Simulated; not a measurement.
`C=[C](F)[GaH][AlH2]` + H₂ → `C=[C](F)[GaH2]` + `[AlH3]`  (hydrogenolysis of a Ga–Al bond)

Calculated with an electronic-structure code (gas phase, PBE0-D4/def2-TZVP geometries, no zero-point term in ΔE). CCSD(T)/CBS adds triple-zeta CCSD(T) − MP2 to the extrapolated MP2 energy (def2 sets, frozen cores). This one scheme is used for every species. DFT in def2-TZVPP. For Ga outer-core shells are correlated without core-valence functions, which leaves a few kJ/mol of doubt a bond. Scalar relativity is left out up to krypton. One conformer a species, not always the lowest.

`C=[C](F)[GaH][AlH2]`:

Z-matrix (Å, degrees):
```
C
C 1 1.328
H 1 1.086 2 122.1
H 1 1.082 2 119.3 3 -180.0
F 2 1.361 1 117.7 3 -0.0
Ga 2 1.980 1 125.9 3 -179.9
Al 6 2.514 2 119.5 1 179.6
H 6 1.577 2 111.7 1 -0.3
H 7 1.591 6 121.0 2 -90.0
H 7 1.591 6 121.1 2 90.1
```

H₂:

Z-matrix (Å, degrees):
```
H
H 1 0.746
```

`C=[C](F)[GaH2]`:

Cartesian coordinates in Å:
```
C 1.276 0.626 -0.109
C -0.052 0.614 -0.079
F -0.703 1.794 -0.218
Ga -1.139 -1.008 0.155
H 1.819 -0.304 0.001
H 1.840 1.544 -0.240
H -2.698 -0.919 0.176
H -0.343 -2.347 0.312
```

`[AlH3]`:

Z-matrix (Å, degrees):
```
Al
H 1 1.586
H 1 1.586 2 120.0
H 1 1.586 2 120.0 3 -179.9
```

CCSD(T)/CBS gives +12.2 kJ/mol.

**Question.** Another level gave +18.7 kJ/mol. Which?
A. r2SCANh/def2-TZVPP
B. LC-ωPBE/def2-TZVPP
C. RPA@PBE/def2-TZVPP
D. PBE/def2-TZVPP

**Answer.** D. PBE 18.7, LC-ωPBE 2.0, r2SCANh 11.7, RPA@PBE/def2-TZVPP 6.9 kJ/mol.

**Question.** What do rigid-rotor, harmonic-oscillator terms from PBE0-D4/def2-TZVP frequencies (298.15 K, 1 bar) make of the CCSD(T)/CBS value? (Best estimate.)

**Answer.** Computed: ΔZPE = +4.4 kJ/mol, ΔH = +11.3 kJ/mol, ΔS = 10 J/(mol·K), ΔG = +8.4 kJ/mol. Modes under 50 cm⁻¹ make the entropy rough.

Largest T1 diagnostic among the species: 0.014.

Leaving LDA and LC-ωPBE aside and taking each functional with its dispersion term where it has one, the values, not all of them listed here, spread over 30.7 kJ/mol, from B97M-V to PBE-D4. From PBE to PBE0 (25 % exact exchange), in def2-TZVPP and without D4, ΔE moves by −6.5 kJ/mol.

CCSD(T)/CBS has its own doubt, a few kJ/mol and more with outer-core shells, so smaller differences from it don't rank the levels.

Wall-clock times of runs on species here (2 to 10 atoms): PBE-D4/def2-TZVPP single point (4 runs), 0.1 to 3.8 s each; PBE0-D4/def2-TZVPP single point (4 runs), 0.05 to 5.5 s each; LC-wPBE/def2-TZVPP single point (2 runs), 2.5 to 4.3 s each; PBE0-D4/def2-TZVP relaxation (4 runs), 0.15 s to 2.4 min each; CCSD(T)/def2-TZVPP single point (4 runs), 0.1 s to 3.9 min each; PBE0-D4/def2-TZVP vibrational analysis (4 runs), 0.15 s to 4.3 min each. They ran on 2 to 4 threads of Arm Neoverse V1 or Arm Neoverse V2 (where recorded). Some hosts were shared, and the program was a development build.
